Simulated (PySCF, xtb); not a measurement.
1-fluoro-1-methoxycyclopropane (C4H7FO), SMILES COC1(F)CC1. The values are those of a single conformer.

Harmonic wavenumbers (cm⁻¹) from GFN2-xTB (xtb) at its own minimum, in rising order: 109, 159, 224, 324, 351, 461, 565, 734, 789, 871, 900, 992, 1015, 1049, 1065, 1097, 1126, 1139, 1145, 1192, 1365, 1395, 1402, 1459, 1469, 1476, 2942, 2965, 3041, 3096, 3104, 3111, 3129.

Task: What does PBE-D3(BJ)/def2-SVP (PySCF 2.14.0) give at its own minimum? (An estimate is asked for; the answer gives what the named calculation found.)

Result: 120, 165, 239, 334, 354, 481, 565, 713, 744, 839, 875, 952, 984, 1000, 1041, 1075, 1130, 1132, 1171, 1229, 1315, 1357, 1402, 1410, 1432, 1465, 2936, 3020, 3067, 3074, 3087, 3167, 3180. Paired by order, the mean absolute difference is 26 cm⁻¹ and the zero-point energies are 64.7 and 64.4 kcal/mol.
